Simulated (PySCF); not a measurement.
**H3BGe, SMILES `[BH2][GeH]` (charge 0, multiplicity 3)**

Method: PySCF with PBE0-D3(BJ)/def2-TZVP.

```yaml
highest_occupied_spin_orbital: -6.39 eV
dipole_moment: 0.72 D
total_energy: -57232.73 eV
cost: about 30 core-seconds (a rough figure)
```

Bonded distances (Å): B1–Ge2 1.995, B1–H3 1.190, B1–H4 1.196, Ge2–H5 1.557. Bond angles (°): Ge2–B1–H3 120.5, Ge2–B1–H4 116.0, H3–B1–H4 123.5, B1–Ge2–H5 123.2.
Charge 0, spin multiplicity 3.
